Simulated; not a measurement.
Values are calculated unless marked as measured or tabulated.
Species: K III. Configuration: [He] 2s2 2p5.75 3s2 3p5 3d0.25 (fractional occupations, a model configuration). Level of theory: non-relativistic Kohn-Sham, HCTH/407, spin-polarised, spherical densities, point nucleus; open shells are filled with parallel spins first (a radial shooting solver on a logarithmic mesh with Libxc functionals).

Radial electron density D(r) = 4 pi r^2 rho(r):

```
   r/bohr * D(r) (the largest magnitude, 22.4, reaches the edge; | marks zero)
 0.004494 | *
 0.005149 |  *
 0.005852 |   *
 0.006704 |    *
  0.00762 |     *
  0.00873 |       *
 0.009922 |        *
  0.01137 |           *
  0.01292 |             *
   0.0148 |                 *
  0.01682 |                    *
  0.01927 |                        *
  0.02191 |                            *
   0.0251 |                                 *
  0.02852 |                                      *
  0.03268 |                                           *
  0.03714 |                                               *
  0.04255 |                                                  *
  0.04875 |                                                     *
  0.05541 |                                                     *
  0.06348 |                                                     *
  0.07215 |                                                   *
  0.08266 |                                               *
  0.09395 |                                           *
   0.1076 |                                        *
   0.1223 |                                      *
   0.1402 |                                      *
   0.1593 |                                        *
   0.1825 |                                            *
   0.2074 |                                                *
   0.2376 |                                                    *
   0.2701 |                                                      *
   0.3094 |                                                    *
   0.3517 |                                               *
   0.4029 |                                      *
   0.4579 |                             *
   0.5247 |                    *
   0.5963 |               *
   0.6832 |            *
   0.7827 |            *
   0.8896 |              *
    1.019 |               *
    1.158 |               *
    1.327 |             *
    1.508 |          *
    1.728 |      *
    1.964 |    *
     2.25 | *
    2.557 |*
     2.93 *
     3.33 *
    3.815 *
    4.336 *
    4.968 *
    5.646 *
    6.469 *
```

D(r) has 3 maxima, at r = 0.0559, 0.272, 1.07 bohr, and minima at 0.133, 0.711 bohr, inside which lie 2.16, 10.09 electrons.

Cost: the run behind this took 0.16 s of wall time on one thread (processor not recorded).
